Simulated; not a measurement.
Species: C₃H₈S, charge 0, singlet. C3H8S (propane-2-thiol, SMILES CC(C)S).
B3LYP-D3(BJ)/def2-TZVP minimum from the program:
```xyz
12

C      0.1420     1.5627    -0.5871
C     -0.3138     0.3858     0.2672
C     -1.6555    -0.1760    -0.1875
S      0.9755    -0.9220     0.3763
H     -0.6067     2.3594    -0.5665
H      0.2733     1.2546    -1.6269
H      1.0893     1.9665    -0.2320
H     -0.3980     0.7119     1.3072
H     -1.5891    -0.5469    -1.2129
H     -1.9766    -0.9991     0.4495
H     -2.4217     0.6037    -0.1630
H      0.9854    -1.2329    -0.9319
```
Charge 0, spin multiplicity 1.

Atomisation energy term by term, kcal/mol (programs: the program). Radicals and triplets start from unrestricted determinants; spin-orbit coupling is neglected. Cores are frozen in correlated methods. Rows without X2C or -DK are non-relativistic. CBS(X,Y): correlation extrapolated as X^-3, Hartree-Fock from the larger set. A bracket is a step between two methods taken in the basis named. 'core' is core correlation in cc-pwCVTZ (1s frozen past Ne), 'X2C' scalar relativity in cc-pVTZ-DK, both at CCSD(T). Where a partner has so few electrons that a lower coupled-cluster level is exact, that level stands in.

| term | basis | kcal/mol |
|---|---|---|
| Hartree-Fock | cc-pV(Q+d)Z | 799.86 |
| CCSD correlation | CBS(cc-pV(T+d)Z,cc-pV(Q+d)Z) | 250.90 |
| (T) | CBS(cc-pV(T+d)Z,cc-pV(Q+d)Z) | 14.51 |
| CCSDT(Q) - CCSD(T) | cc-pV(D+d)Z | 0.48 |
| core correlation | cc-pwCVTZ | 3.78 |
| scalar relativity | X2C, cc-pVTZ-DK | -0.94 |
| minus zero-point energy | B3LYP-D3(BJ)/def2-TZVP, harmonic | -64.44 |
| sum: D0 |  | 1004.2 |
